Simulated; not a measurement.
Ionisation ladder of arsenic, from As I to As XXII. Each ion is in the ground configuration listed by NIST, and IE = E(next ion) - E(this ion). All-electron calculation, scalar-relativistic Kohn-Sham, exchange-only LDA, spin-polarised, spherical densities, point nucleus; open shells are filled with parallel spins first. Program: a radial shooting solver on a logarithmic mesh with Libxc functionals.

species	configuration	E (hartree)	IE, Delta-SCF (eV)	-e(HOMO) (eV)	HOMO	<r> HOMO (bohr)	IE, NIST (eV)	kind	error (eV)
As I	[Ar] 3d10 4s2 4p3	-2254.87418	9.122	5.220	4p up	2.56	9.789	exp.	-0.666
As II	[Ar] 3d10 4s2 4p2	-2254.53894	17.705	13.242	4p up	2.32	18.589	exp.	-0.885
As III	[Ar] 3d10 4s2 4p1	-2253.88831	27.108	22.311	4p up	2.15	28.35	exp.	-1.241
As IV	[Ar] 3d10 4s2	-2252.89212	49.036	43.440	4s	1.75	50.2	exp.	-1.114
As V	[Ar] 3d10 4s1	-2251.09008	63.073	57.096	4s up	1.68	62.8	exp.	+0.303
As VI	[Ar] 3d10	-2248.77219	119.44	105.50	3d	0.662	121.2	exp.	-1.7
As VII	[Ar] 3d9	-2244.38276	148.67	133.75	3d down	0.636	147	theory	+1.7
As VIII	[Ar] 3d8	-2238.91929	179.75	163.93	3d down	0.614	180	theory	-0.3
As IX	[Ar] 3d7	-2232.31371	212.53	195.89	3d down	0.594	213	theory	-0.5
As X	[Ar] 3d6	-2224.50354	246.85	229.48	3d down	0.575	247	theory	-0.1
As XI	[Ar] 3d5	-2215.43180	294.40	275.46	3d up	0.551	296	theory	-1.6
As XII	[Ar] 3d4	-2204.61277	333.39	313.68	3d up	0.536	333	theory	+0.4
As XIII	[Ar] 3d3	-2192.36100	373.88	353.44	3d up	0.522	375	theory	-1.1
As XIV	[Ar] 3d2	-2178.62118	415.79	394.66	3d up	0.509	418	theory	-2.2
As XV	[Ar] 3d1	-2163.34123	459.01	437.25	3d up	0.497	460	theory	-1.0
As XVI	[Ar]	-2146.47300	587.54	567.15	3p	0.526	588	semi-emp.	-0.1
As XVII	[Ne] 3s2 3p5	-2124.88118	628.73	608.23	3p down	0.519	629	semi-emp.	-0.1
As XVIII	[Ne] 3s2 3p4	-2101.77589	669.74	649.45	3p down	0.512	673	semi-emp.	-3.2
As XIX	[Ne] 3s2 3p3	-2077.16322	725.23	703.41	3p up	0.504	729	semi-emp.	-3.7
As XX	[Ne] 3s2 3p2	-2050.51164	769.25	747.34	3p up	0.498	774	semi-emp.	-4.8
As XXI	[Ne] 3s2 3p1	-2022.24228	813.07	791.38	3p up	0.492	814	semi-emp.	-0.9
As XXII	[Ne] 3s2	-1992.36255	908.14	888.99	3s	0.498	912	semi-emp.	-3.6

Reference values: NIST Atomic Spectra Database (exp. = measured, semi-emp. = semi-empirical, theory = theoretical value adopted there). Errors are taken from the NIST values before rounding. The ionisation energy per charge of the ion left behind rises most, in proportion, at As VI ([Ar] 3d10), from 12.615 to 19.907 eV. Against the entries that are not theoretical the mean signed error is -1.6 % and the largest -6.8 %. Open shells are spherical and high-spin; term and fine-structure splittings are not resolved.

Run times: 23 timed runs behind this took 0.08 to 2.7 s of wall time each (median 0.12 s), on one thread (processor not recorded).
